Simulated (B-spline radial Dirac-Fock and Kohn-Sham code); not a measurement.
# Core and valence levels of Lr⁶⁹⁺

System: Lr⁶⁹⁺, [Ar] 3d10 4s2 4p4; nuclear rms radius 5.9465 fm (A = 266).

Method: Dirac-Fock (average of configuration) total-energy differences with a finite nucleus, the Breit interaction including its frequency dependence, and self-energy and vacuum-polarisation corrections. Computed with a radial finite-basis atomic code. Correlation energy is missing from these numbers. Energies are counted from the vacuum level. Subshells whose hole state is unreliable or did not converge are left out.

All terms are in eV, carry their sign (relaxation lowers the binding energy) and add up to the binding energy; ⟨r⟩ is the mean radius of the orbital in the initial state.

| subshell | −ε (Koopmans) | relaxation | Breit | QED | binding energy | ⟨r⟩ (bohr) |
| --- | --- | --- | --- | --- | --- | --- |
| 1s | 158751.3 | -70.13 | -720.78 | -385.99 | 157574.4 | 0.011 |
| 2s | 34844.3 | -25.99 | -97.25 | -69.37 | 34651.7 | 0.047 |
| 2p1/2 | 33879.2 | -32.06 | -159.32 | -10.00 | 33677.8 | 0.037 |
| 3s | 12317.7 | -5.48 | -22.44 | -16.74 | 12273.0 | 0.121 |
| 3p1/2 | 11887.0 | -6.54 | -36.07 | -3.00 | 11841.4 | 0.113 |
| 3d3/2 | 9548.7 | -6.59 | -15.80 | 0.91 | 9527.3 | 0.114 |
| 3d5/2 | 9227.2 | -5.82 | -10.87 | 0.17 | 9210.7 | 0.119 |
| 4s | 5954.2 | -0.67 | -7.74 | -5.68 | 5940.1 | 0.243 |
| 4p | 5367.1 | -0.65 | -7.75 | -1.06 | 5357.7 | 0.265 |

For the deepest level, K (1s), the Breit terms make up -0.457 % of the binding energy, QED -0.245 % and orbital relaxation -0.045 %.

Spin-orbit splittings: 3d 316.6 eV.

Going to the tabulated ground configuration of the next ion removes an electron from N2,3 (4p), computed at 5357.7 eV. NIST lists 5160 ± 50 eV as the ionisation energy of this species (theoretical), -197.68 eV from the computed value. Where a p, d or f shell is open in either ion the computed value averages over both j values and all terms, while the table refers to the lowest levels; that difference holds spin-orbit splitting (largest in heavy or highly charged ions), term energies where several electrons share open shells, and correlation, and it can reach 10 % or more.
